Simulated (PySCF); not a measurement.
PySCF input for C4H7BO, SMILES C#CCB(C)O, HF/def2-TZVP. Geometry: B3LYP-D3(BJ)/def2-SVP. The structure was generated by enumeration, and PubChem lists no compound with its InChIKey, so it may never have been made. The values are those of a single conformer.

```python
import numpy as np
from pyscf import gto, scf, dft, lo
from pyscf.data import radii
from pyscf.prop.polarizability import rks as pol

mol = gto.M(
    atom='''
    C     2.55934894    0.72746412    0.22385690
    C     1.66310428   -0.03734246   -0.06922557
    C     0.49058582   -0.84339501   -0.37412997
    B    -0.88614482   -0.09064868   -0.01941096
    C    -2.27034692   -0.80992243   -0.22087099
    O    -0.85330472    1.16745607    0.47083964
    H     3.38858607    1.36451946    0.46649097
    H     0.47217289   -1.11674014   -1.44552622
    H     0.52102051   -1.80472260    0.17099095
    H    -3.12435687   -0.13022165   -0.08292995
    H    -2.34559493   -1.28099734   -1.21582744
    H    -2.36910954   -1.63268616    0.51097902
    H     0.05829099    1.49361796    0.56837834
    ''',
    basis='def2-TZVP',
    charge=0,
    spin=0,
    max_memory=1600,
    verbose=4,
)
mf = scf.RHF(mol).density_fit(auxbasis='def2-universal-jkfit')
mf.conv_tol = 1e-10
mf.max_cycle = 100
mf.kernel()
mf.analyze()

# [left out here: the lines that compute and print the populations, bond orders and multipoles]
```

Program output:

```
PySCF version 2.14.0

[INPUT] verbose = 4
[INPUT] num. atoms = 13
[INPUT] num. electrons = 44
[INPUT] charge = 0
[INPUT] spin (= nelec alpha-beta = 2S) = 0
[INPUT] symmetry False subgroup None
[INPUT] Mole.unit = angstrom
[INPUT] Symbol           X                Y                Z      unit          X                Y                Z       unit  Magmom
[INPUT]  1 C      2.559348940000   0.727464120000   0.223856900000 AA    4.836468553796   1.374707952248   0.423028232094 Bohr   0.0
[INPUT]  2 C      1.663104280000  -0.037342460000  -0.069225570000 AA    3.142811605792  -0.070567022218  -0.130817368117 Bohr   0.0
[INPUT]  3 C      0.490585820000  -0.843395010000  -0.374129970000 AA    0.927072840395  -1.593785583725  -0.707003178292 Bohr   0.0
[INPUT]  4 B     -0.886144820000  -0.090648680000  -0.019410960000 AA   -1.674571016502  -0.171301178753  -0.036681398215 Bohr   0.0
[INPUT]  5 C     -2.270346920000  -0.809922430000  -0.220870990000 AA   -4.290333886550  -1.530531574842  -0.417385679962 Bohr   0.0
[INPUT]  6 O     -0.853304720000   1.167456070000   0.470839640000 AA   -1.612512221599   2.206172234761   0.889757968189 Bohr   0.0
[INPUT]  7 H      3.388586070000   1.364519460000   0.466490970000 AA    6.403499621816   2.578568071039   0.881540172883 Bohr   0.0
[INPUT]  8 H      0.472172890000  -1.116740140000  -1.445526220000 AA    0.892277445544  -2.110333016908  -2.731648661678 Bohr   0.0
[INPUT]  9 H      0.521020510000  -1.804722600000   0.170990950000 AA    0.984586069181  -3.410431444813   0.323126065279 Bohr   0.0
[INPUT] 10 H     -3.124356870000  -0.130221650000  -0.082929950000 AA   -5.904178799703  -0.246083253989  -0.156714893024 Bohr   0.0
[INPUT] 11 H     -2.345594930000  -1.280997340000  -1.215827440000 AA   -4.432532016868  -2.420734138896  -2.297580876331 Bohr   0.0
[INPUT] 12 H     -2.369109540000  -1.632686160000   0.510979020000 AA   -4.476968189694  -3.085329689768   0.965610403199 Bohr   0.0
[...]
MO #219 energy= 7.23369169505577   occ= 0
MO #220 energy= 7.27023411301724   occ= 0
MO #221 energy= 7.45964366274742   occ= 0
MO #222 energy= 7.71850954679039   occ= 0
MO #223 energy= 16.361424793527    occ= 0
MO #224 energy= 23.3998190792469   occ= 0
MO #225 energy= 23.5808333340824   occ= 0
MO #226 energy= 23.6833465454289   occ= 0
MO #227 energy= 24.5341236007246   occ= 0
MO #228 energy= 45.1785026459754   occ= 0
 ** Mulliken pop on meta-lowdin orthogonal AOs  **
 ** Mulliken pop  **
pop of  0 C 1s            1.99999
pop of  0 C 2s            0.99353
pop of  0 C 3s            0.00529
pop of  0 C 4s            0.00066
pop of  0 C 5s            0.00022
pop of  0 C 2px           1.11116
pop of  0 C 2py           1.08303
pop of  0 C 2pz           1.03809
pop of  0 C 3px           0.00414
pop of  0 C 3py           0.00383
pop of  0 C 3pz           0.00293
pop of  0 C 4px           0.00133
pop of  0 C 4py           0.00100
pop of  0 C 4pz           0.00041
pop of  0 C 3dxy          0.00261
pop of  0 C 3dyz          0.00073
pop of  0 C 3dz^2         0.00098
pop of  0 C 3dxz          0.00113
pop of  0 C 3dx2-y2       0.00142
pop of  0 C 4dxy          0.00015
pop of  0 C 4dyz          0.00011
pop of  0 C 4dz^2         0.00008
pop of  0 C 4dxz          0.00011
pop of  0 C 4dx2-y2       0.00022
pop of  0 C 4f-3          0.00128
pop of  0 C 4f-2          0.00062
pop of  0 C 4f-1          0.00026
pop of  0 C 4f+0          0.00036
pop of  0 C 4f+1          0.00042
pop of  0 C 4f+2          0.00007
pop of  0 C 4f+3          0.00051
pop of  1 C 1s            1.99999
pop of  1 C 2s            0.96226
pop of  1 C 3s            0.00503
pop of  1 C 4s            0.00045
pop of  1 C 5s            0.00028
pop of  1 C 2px           1.04330
pop of  1 C 2py           1.00748
pop of  1 C 2pz           0.98133
pop of  1 C 3px           0.00343
pop of  1 C 3py           0.00334
pop of  1 C 3pz           0.00302
pop of  1 C 4px           0.00042
pop of  1 C 4py           0.00054
pop of  1 C 4pz           0.00023
pop of  1 C 3dxy          0.00202
pop of  1 C 3dyz          0.00125
pop of  1 C 3dz^2         0.00126
pop of  1 C 3dxz          0.00077
pop of  1 C 3dx2-y2       0.00198
pop of  1 C 4dxy          0.00025
pop of  1 C 4dyz          0.00010
pop of  1 C 4dz^2         0.00006
pop of  1 C 4dxz          0.00026
pop of  1 C 4dx2-y2       0.00026
pop of  1 C 4f-3          0.00114
pop of  1 C 4f-2          0.00053
pop of  1 C 4f-1          0.00024
pop of  1 C 4f+0          0.00031
pop of  1 C 4f+1          0.00042
pop of  1 C 4f+2          0.00009
pop of  1 C 4f+3          0.00043
pop of  2 C 1s            1.99999
pop of  2 C 2s            0.99625
pop of  2 C 3s            0.00205
pop of  2 C 4s            0.00189
pop of  2 C 5s            0.00010
pop of  2 C 2px           1.08879
pop of  2 C 2py           1.10044
pop of  2 C 2pz           1.10809
pop of  2 C 3px           0.00244
pop of  2 C 3py           0.00218
pop of  2 C 3pz           0.00146
pop of  2 C 4px           0.00093
pop of  2 C 4py           0.00082
pop of  2 C 4pz           0.00080
pop of  2 C 3dxy          0.00216
pop of  2 C 3dyz          0.00134
pop of  2 C 3dz^2         0.00197
pop of  2 C 3dxz          0.00044
pop of  2 C 3dx2-y2       0.00073
pop of  2 C 4dxy          0.00026
pop of  2 C 4dyz          0.00022
pop of  2 C 4dz^2         0.00031
pop of  2 C 4dxz          0.00014
pop of  2 C 4dx2-y2       0.00048
pop of  2 C 4f-3          0.00092
pop of  2 C 4f-2          0.00004
pop of  2 C 4f-1          0.00036
pop of  2 C 4f+0          0.00092
pop of  2 C 4f+1          0.00003
pop of  2 C 4f+2          0.00010
pop of  2 C 4f+3          0.00012
pop of  3 B 1s            1.99991
pop of  3 B 2s            0.73271
pop of  3 B 3s            0.00472
pop of  3 B 4s            0.00023
pop of  3 B 5s            0.00099
pop of  3 B 2px           0.81091
pop of  3 B 2py           0.60075
pop of  3 B 2pz           0.33487
pop of  3 B 3px           0.00668
pop of  3 B 3py           0.00906
pop of  3 B 3pz           0.00334
pop of  3 B 4px           0.00044
pop of  3 B 4py           0.00177
pop of  3 B 4pz           0.00041
pop of  3 B 3dxy          0.00313
pop of  3 B 3dyz          0.00323
pop of  3 B 3dz^2         0.00255
pop of  3 B 3dxz          0.00065
pop of  3 B 3dx2-y2       0.00238
pop of  3 B 4dxy          0.00059
pop of  3 B 4dyz          0.00030
pop of  3 B 4dz^2         0.00018
pop of  3 B 4dxz          0.00031
pop of  3 B 4dx2-y2       0.00102
pop of  3 B 4f-3          0.00053
pop of  3 B 4f-2          0.00025
pop of  3 B 4f-1          0.00041
pop of  3 B 4f+0          0.00030
pop of  3 B 4f+1          0.00030
pop of  3 B 4f+2          0.00028
pop of  3 B 4f+3          0.00017
pop of  4 C 1s            1.99999
pop of  4 C 2s            1.02873
pop of  4 C 3s            0.00203
pop of  4 C 4s            0.00188
pop of  4 C 5s            0.00003
pop of  4 C 2px           1.16466
pop of  4 C 2py           1.12234
pop of  4 C 2pz           1.09187
pop of  4 C 3px           0.00164
pop of  4 C 3py           0.00216
pop of  4 C 3pz           0.00138
pop of  4 C 4px           0.00043
pop of  4 C 4py           0.00062
pop of  4 C 4pz           0.00037
pop of  4 C 3dxy          0.00179
pop of  4 C 3dyz          0.00180
pop of  4 C 3dz^2         0.00156
pop of  4 C 3dxz          0.00029
pop of  4 C 3dx2-y2       0.00105
pop of  4 C 4dxy          0.00035
pop of  4 C 4dyz          0.00027
pop of  4 C 4dz^2         0.00019
pop of  4 C 4dxz          0.00018
pop of  4 C 4dx2-y2       0.00033
pop of  4 C 4f-3          0.00089
pop of  4 C 4f-2          0.00001
pop of  4 C 4f-1          0.00102
pop of  4 C 4f+0          0.00034
pop of  4 C 4f+1          0.00002
pop of  4 C 4f+2          0.00004
pop of  4 C 4f+3          0.00011
pop of  5 O 1s            1.99999
pop of  5 O 2s            1.56693
pop of  5 O 3s            0.00275
pop of  5 O 4s            0.00120
pop of  5 O 5s            0.00001
pop of  5 O 2px           1.57786
pop of  5 O 2py           1.62303
pop of  5 O 2pz           1.75860
pop of  5 O 3px           0.00463
pop of  5 O 3py           0.00345
pop of  5 O 3pz           0.00186
pop of  5 O 4px           0.00148
pop of  5 O 4py           0.00096
pop of  5 O 4pz           0.00114
pop of  5 O 3dxy          0.00115
pop of  5 O 3dyz          0.00245
pop of  5 O 3dz^2         0.00275
pop of  5 O 3dxz          0.00101
pop of  5 O 3dx2-y2       0.00501
pop of  5 O 4dxy          0.00011
pop of  5 O 4dyz          0.00020
pop of  5 O 4dz^2         0.00021
pop of  5 O 4dxz          0.00007
pop of  5 O 4dx2-y2       0.00019
pop of  5 O 4f-3          0.00044
pop of  5 O 4f-2          0.00006
pop of  5 O 4f-1          0.00014
pop of  5 O 4f+0          0.00013
pop of  5 O 4f+1          0.00017
pop of  5 O 4f+2          0.00017
pop of  5 O 4f+3          0.00007
pop of  6 H 1s            0.81532
pop of  6 H 2s            0.00795
pop of  6 H 3s            0.00335
pop of  6 H 2px           0.00096
pop of  6 H 2py           0.00056
pop of  6 H 2pz           0.00011
pop of  7 H 1s            0.86356
pop of  7 H 2s            0.00441
pop of  7 H 3s            0.00195
pop of  7 H 2px           0.00006
pop of  7 H 2py           0.00016
pop of  7 H 2pz           0.00105
pop of  8 H 1s            0.86397
pop of  8 H 2s            0.00444
pop of  8 H 3s            0.00196
pop of  8 H 2px           0.00006
pop of  8 H 2py           0.00096
pop of  8 H 2pz           0.00025
pop of  9 H 1s            0.88445
pop of  9 H 2s            0.00464
pop of  9 H 3s            0.00175
pop of  9 H 2px           0.00070
pop of  9 H 2py           0.00044
pop of  9 H 2pz           0.00002
pop of  10 H 1s           0.89141
pop of  10 H 2s           0.00372
pop of  10 H 3s           0.00156
pop of  10 H 2px          0.00006
pop of  10 H 2py          0.00024
pop of  10 H 2pz          0.00091
pop of  11 H 1s           0.88554
pop of  11 H 2s           0.00371
pop of  11 H 3s           0.00157
pop of  11 H 2px          0.00008
pop of  11 H 2py          0.00065
pop of  11 H 2pz          0.00047
pop of  12 H 1s           0.62462
pop of  12 H 2s           0.00748
pop of  12 H 3s           0.00543
pop of  12 H 2px          0.00127
pop of  12 H 2py          0.00104
pop of  12 H 2pz          0.00128
 [note: PySCF takes these on meta-Lowdin orbitals]
 ** Mulliken atomic charges  **
charge of    0C =     -0.25665
charge of    1C =     -0.02246
charge of    2C =     -0.31681
charge of    3B =      0.47664
charge of    4C =     -0.42836
charge of    5O =     -0.55825
charge of    6H =      0.17176
charge of    7H =      0.12880
charge of    8H =      0.12836
charge of    9H =      0.10800
charge of   10H =      0.10210
charge of   11H =      0.10798
charge of   12H =      0.35889
Dipole moment(X, Y, Z, Debye):  0.76035, -0.74536, -0.31502
Mulliken charges [-0.1365 -0.1066 -0.4128  0.39   -0.4403 -0.5086  0.2038  0.1461  0.1474
  0.1286  0.1148  0.1198  0.3545] spin [0. 0. 0. 0. 0. 0. 0. 0. 0. 0. 0. 0. 0.]
lowdin charges [-0.1277 -0.1083 -0.1817 -0.6307 -0.2405  0.1752  0.1291  0.1729  0.1725
  0.137   0.1367  0.1426  0.2228] spin [0. 0. 0. 0. 0. 0. 0. 0. 0. 0. 0. 0. 0.]
meta_lowdin charges [-0.2566 -0.0225 -0.3168  0.4766 -0.4284 -0.5582  0.1718  0.1288  0.1284
  0.108   0.1021  0.108   0.3589] spin [0. 0. 0. 0. 0. 0. 0. 0. 0. 0. 0. 0. 0.]
IAO charges [-0.2836 -0.015  -0.4193  0.5574 -0.5451 -0.5922  0.2007  0.1581  0.1577
  0.1377  0.13    0.1359  0.3776] spin [0. 0. 0. 0. 0. 0. 0. 0. 0. 0. 0. 0. 0.]
bond order C1-C2: Mayer 2.857, Wiberg (Lowdin) 2.956
bond order C1-C3: Mayer -0.118, Wiberg (Lowdin) 0.247
bond order C2-C3: Mayer 1.072, Wiberg (Lowdin) 1.275
bond order C2-B4: Mayer 0.001, Wiberg (Lowdin) 0.204
bond order C3-B4: Mayer 0.975, Wiberg (Lowdin) 1.110
bond order C3-C5: Mayer -0.036, Wiberg (Lowdin) 0.106
bond order B4-C5: Mayer 1.036, Wiberg (Lowdin) 1.288
bond order B4-O6: Mayer 1.330, Wiberg (Lowdin) 1.995
bond order C1-H7: Mayer 0.932, Wiberg (Lowdin) 0.919
bond order C2-H7: Mayer 0.033, Wiberg (Lowdin) 0.121
bond order C3-H8: Mayer 0.974, Wiberg (Lowdin) 0.793
bond order B4-H8: Mayer 0.014, Wiberg (Lowdin) 0.109
bond order C3-H9: Mayer 0.978, Wiberg (Lowdin) 0.794
bond order B4-H9: Mayer 0.012, Wiberg (Lowdin) 0.108
bond order B4-H10: Mayer 0.002, Wiberg (Lowdin) 0.115
bond order C5-H10: Mayer 0.973, Wiberg (Lowdin) 0.874
bond order B4-H11: Mayer 0.014, Wiberg (Lowdin) 0.123
bond order C5-H11: Mayer 0.963, Wiberg (Lowdin) 0.867
bond order B4-H12: Mayer 0.026, Wiberg (Lowdin) 0.130
bond order C5-H12: Mayer 0.952, Wiberg (Lowdin) 0.859
bond order B4-H13: Mayer 0.021, Wiberg (Lowdin) 0.147
bond order O6-H13: Mayer 0.839, Wiberg (Lowdin) 0.912
dipole / D [ 0.7603 -0.7454 -0.315 ] traceless quadrupole (Buckingham) / D A [[-1.2944  7.5926  3.0532]
 [ 7.5926  1.605   0.6724]
 [ 3.0532  0.6724 -0.3106]]
ESP charges [-0.6844  0.2795 -0.6869  0.9026 -0.7809 -0.7534  0.3831  0.1989  0.1988
  0.1975  0.155   0.1607  0.4295]
Isotropic polarizability 58.5914551392
Polarizability anisotropy 21.777794943
 [note: both in bohr^3. This anisotropy is taken from the diagonal elements alone, in the input frame; it omits the off-diagonal ones (xy 11.93, xz 3.94, yz 5.33), so the true, rotation-invariant anisotropy is larger]
```

The run converged.
